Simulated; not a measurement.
Reactions of CH8O2Si2, SMILES `C[Si](O)(O)[SiH3]`.

Isolated molecules relaxed with PBE0-D4/def2-TZVP; ΔE leaves out vibrations. CBS: MP2 limit from def2 TZ/QZ plus the TZ coupled-cluster correction, frozen cores. This one scheme is used for every species. One conformer a species, not always the lowest.

```
                                                                           reaction  MP2/CBS(def2) (kcal/mol)
`C[Si](O)(O)[SiH3]` + `C[SiH](O)O[SiH3]` → `C[SiH](O)O[Si](C)(O)O` + `[SiH3][SiH3]`                     -11.8
                         `C[Si](O)(O)[SiH3]` + `CCBO` → `CCBO[SiH3]` + `C[SiH](O)O`                     -26.1
                                      `C[Si](O)(O)[SiH3]` → `C[SiH](O)O` + `[SiH2]`                      55.7
                                         `C[Si](O)(O)[SiH3]` → `C[SiH3]` + `O[Si]O`                      31.3
                              `C[Si](O)(O)[SiH3]` + NH₃ → `C[Si](N)(O)[SiH3]` + H₂O                       9.1
                                     `C[Si](O)(O)[SiH3]` + H₂ → `C[SiH](O)O` + SiH₄                      -8.9
```

Q: Give the CCSD(T)/CBS values in the same order. (An estimate is asked.)

A: the program gave: -12.7, -24.1, 52.4, 29.8, 9.4, -8.7 kcal/mol.

Largest T1 diagnostic: 0.015, for `O[Si]O`.

Wall-clock times of runs on species here (2 to 18 atoms): PBE0-D4/def2-TZVP relaxation (15 runs), 0.15 to 74 s each on 2 to 4 threads, plus one NVIDIA H100 GPU for 4 of the runs; PBE0-D4/def2-TZVP vibrational analysis (11 runs), 0.15 s to 4 min each on 2 to 4 threads. They ran on AMD EPYC 7R13 or Arm Neoverse V2 (where recorded). Some hosts and some GPUs were shared, so the times are rough. The program was a development build.
